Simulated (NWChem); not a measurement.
System meant: BH₂OClF₂; SMILES of its parts FB(F)Cl.O

NWChem input:

```
start job
memory heap 200 mb stack 900 mb global 1100 mb
geometry units angstroms noautosym nocenter noautoz
  B      0.267506     0.229207     0.003672
  F      0.724953     0.753721     1.162293
  F      0.764932     0.758490    -1.135660
  Cl    -0.062518    -1.544965    -0.002957
  O     -1.372535     0.986657    -0.027806
  H     -1.347996     1.613728    -0.774074
  H     -1.428511     1.520595     0.786013
end
basis spherical
  * library def2-svp
end
dft
  xc m06-l
  iterations 150
end
property
  shielding
end
task dft property
```

End of the output:

```
 Vector   28  Occ=0.000000D+00  E= 9.683492D-02
              MO Center=  1.8D-01,  1.4D-01,  3.4D-03, r^2= 2.1D+00
   Bfn.  Coefficient  Atom+Function         Bfn.  Coefficient  Atom+Function
  ----- ------------  ---------------      ----- ------------  ---------------
     4      0.777216  1 B  px                 7     -0.574640  1 B  px
     2      0.373531  1 B  s                 53      0.265005  4 Cl px
    67     -0.233550  5 O  px                68      0.214670  5 O  py
    64     -0.208145  5 O  px                81     -0.203996  7 H  s
     5     -0.199530  1 B  py                76     -0.197371  6 H  s

 center of mass
 --------------
 x =   0.07990781 y =  -0.07101023 z =   0.00019059

 moments of inertia (a.u.)
 ------------------
         634.071376865323           1.513398282504          -0.183993002770
           1.513398282504         383.070437576560           0.161758036747
          -0.183993002770           0.161758036747         649.983198148909

     Multipole analysis of the density
     ---------------------------------

     L   x y z        total         alpha         beta         nuclear
     -   - - -        -----         -----         ----         -------
     0   0 0 0     -0.000000    -25.000000    -25.000000     50.000000

     1   1 0 0     -1.182189     -0.522027     -0.522027     -0.138135
     1   0 1 0      1.479384      1.194069      1.194069     -0.908754
     1   0 0 1      0.023905      0.014524      0.014524     -0.005142

     2   2 0 0    -23.960879    -64.383840    -64.383840    104.806801
     2   1 1 0     -4.674044      3.186051      3.186051    -11.046146
     2   1 0 1     -0.191192     -0.094058     -0.094058     -0.003077
     2   0 2 0    -22.061269   -125.010349   -125.010349    227.959430
     2   0 1 1     -0.059026      0.076948      0.076948     -0.212922
     2   0 0 2    -25.489355    -57.363780    -57.363780     89.238206

          -----------------------------------------
          Chemical Shielding Tensors (GIAO, in ppm)
          -----------------------------------------

 ------------------------------------------------------------------------
  xm06: d2 not coded                    0
 ------------------------------------------------------------------------
 ------------------------------------------------------------------------
  current input line :
    22: task dft property
 ------------------------------------------------------------------------
 ------------------------------------------------------------------------
 This error has not yet been assigned to a category
 ------------------------------------------------------------------------
 For more information see the NWChem manual at https://nwchemgit.github.io

0: xm06: d2 not coded:Received an Error in Communication
```

Q: Find the fault in this run and fix the input.

A: The run crashed. Cause: this functional's second derivatives, which shieldings need, aren't coded here; the fix takes a hybrid GGA instead. This input runs:
```
start job
memory heap 200 mb stack 900 mb global 1100 mb
geometry units angstroms noautosym nocenter noautoz
  B      0.267506     0.229207     0.003672
  F      0.724953     0.753721     1.162293
  F      0.764932     0.758490    -1.135660
  Cl    -0.062518    -1.544965    -0.002957
  O     -1.372535     0.986657    -0.027806
  H     -1.347996     1.613728    -0.774074
  H     -1.428511     1.520595     0.786013
end
basis spherical
  * library def2-svp
end
dft
  xc pbe0
  iterations 150
end
property
  shielding
end
task dft property
```
It converges to -760.50971 Ha (PBE0/def2-SVP, GIAO).
